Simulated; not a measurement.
Isomers of C$_{3}$H$_{10}$Ge (singlet), relaxed with PBE-D4/def2-SVP; total energies from the program at ωB97X-V/def2-TZVP.

```tsv
isomer	description	energy (Eh)
A	Ge(iPr)H3 (C₃H₁₀Ge)	-2197.15154
B	GeHMe3 (C3H10Ge)	-2197.17743
C	GeH2MeEt (C3H10Ge)	-2197.16263
```

Q: Work out the relative energies (1 Eh = 2625.5 kJ/mol) and the Boltzmann populations at 800 K from electronic energies alone (R = 8.314 J/mol/K).

A: ΔE: A 68.0, B 0.0, C 38.9 kJ/mol. RT = 6.65 kJ/mol. Factors exp(−ΔE/RT): A 3.62e-05, B 1, C 0.00288; sum 1.003. Populations: A 0.0 %, B 99.7 %, C 0.3 %. Zero-point energy, vibrational entropy and symmetry numbers are left out and can shift these; an error of 4 kJ/mol changes a ratio by a factor of 1.8. Over the other density-functional and correlated levels in def2 sets, the gap between B and C ranges from 28 to 46 kJ/mol.

Time and hardware: 3 timed runs behind this (wB97X-V/def2-TZVP single point; inputs of 14 atoms) needed 8 s of wall time each, on 4 threads of Arm Neoverse V1. The hosts were shared, and the program was a development build.
